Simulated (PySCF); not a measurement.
Finite-field polarisability of Xe²⁺ (xenon, charge +2)

[Kr] 4d10 5s2 5p4, high-spin 3P determinant. All numbers are calculated (PySCF 2.14, scalar relativity through the core potential, in aug-cc-pVTZ-PP with ECP28MDF). Frozen: 4s2 4p6 4d10. Energy changes in a uniform field (μhartree):

```json
{"axis": "x", "F (au)": "0.0039", "HF": "-97.613", "MP2": "-97.362", "CCSD": "-97.149", "CCSD(T)": "-97.162"}
{"axis": "x", "F (au)": "0.0078", "HF": "-390.484", "MP2": "-389.482", "CCSD": "-388.630", "CCSD(T)": "-388.681"}
{"axis": "y", "F (au)": "0.004", "HF": "-102.095", "MP2": "-102.581", "CCSD": "-102.299", "CCSD(T)": "-102.419"}
{"axis": "y", "F (au)": "0.008", "HF": "-408.445", "MP2": "-410.396", "CCSD": "-409.264", "CCSD(T)": "-409.748"}
```

By symmetry the remaining axis equals x.

Question: Derive α along x at CCSD(T) from the two fields.

Answer: With ΔE = −αF²/2 − γF⁴/24, α = −(16 ΔE(F) − ΔE(2F))/(6F²) = 12.78 bohr³.

Question: And the mean polarisability at each level?

Answer: The components xx, yy, zz at CCSD(T) are 12.78, 12.80, 12.78, the third axis being equal by symmetry to one of the two computed. Means: HF 12.81, MP2 12.81, CCSD 12.78, CCSD(T) 12.78 bohr³.
